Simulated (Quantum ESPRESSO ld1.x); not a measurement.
Md16+, configuration [Hg] 5f5.

Method: Dirac Kohn-Sham, PBEsol, spin-unpolarised, spherical densities, point nucleus; open shells fill j = l - 1/2 first; computed with ld1.x of Quantum ESPRESSO 7.5.

Energy parts (hartree):
total: -35771.72
kinetic: 46791.72
electron-nucleus: -94127.31
Hartree: 12115.08
exchange-correlation: -551.22

Orbitals (lengths in bohr, moments of r in powers of bohr; r(90%) holds 90 % of the orbital's charge):
orbital  occ.  eigenvalue (hartree)  r(90%)  small-component weight
1s1/2       2              -5384.67  0.0221                1.60e-01
2s1/2       2              -1052.82  0.0775                3.84e-02
2p1/2       2              -1017.87  0.0665                3.85e-02
2p3/2       4              -791.237  0.0819                3.11e-02
3s1/2       2              -282.196   0.188                1.33e-02
3p1/2       2              -266.449   0.181                1.33e-02
3p3/2       4              -212.946   0.209                1.11e-02
3d3/2       4              -189.233   0.186                1.10e-02
3d5/2       6              -179.058   0.194                1.05e-02
4s1/2       2              -84.2397   0.393                5.03e-03
4p1/2       2              -76.9865   0.393                4.92e-03
4p3/2       4              -62.3575   0.447                4.08e-03
4d3/2       4              -51.2176   0.448                3.86e-03
4d5/2       6              -48.6383   0.463                3.67e-03
4f5/2       6              -33.9715   0.454                3.33e-03
4f7/2       8              -33.2483   0.461                3.25e-03
5s1/2       2              -28.2743   0.775                1.80e-03
5p1/2       2              -25.2479   0.801                1.69e-03
5p3/2       4              -21.2919   0.906                1.39e-03
5d3/2       4              -16.8646   0.983                1.20e-03
5d5/2       6              -16.2471    1.01                1.14e-03
5f5/2       5              -11.0597    1.20                8.29e-04
5f7/2       0              -10.9304    1.22                8.10e-04
6s1/2       2              -12.3493    1.46                6.40e-04
6p1/2       0              -11.1795    1.54                5.89e-04
6p3/2       0              -10.0204    1.70                5.06e-04
7s1/2       0              -7.02371    2.42                3.10e-04

The highest occupied level is 5f5/2 at -300.95 eV. The configuration is held as typed, so some empty levels lie below it. The density falls to 0.001 e/bohr^3 at r = 2.09 bohr. Summed over all electrons, <r^2> = 18.70 bohr^2, which gives a Langevin (diamagnetic) susceptibility term of -14.8 x 10^-6 cm^3/mol. For comparison, the ionisation energy in NIST's Atomic Spectra Database is 334 eV (theoretical). In exact Kohn-Sham theory the highest level is minus the ionisation energy, but local and semilocal functionals leave it too shallow, through self-interaction and a potential that decays too fast; potentials with the right tail come closer.

Beside tabulated values, note that spin-unpolarised runs miss the spin-polarisation part of the exchange energy of open shells.

The run behind this took 2.4 s of wall time on one thread (processor not recorded).
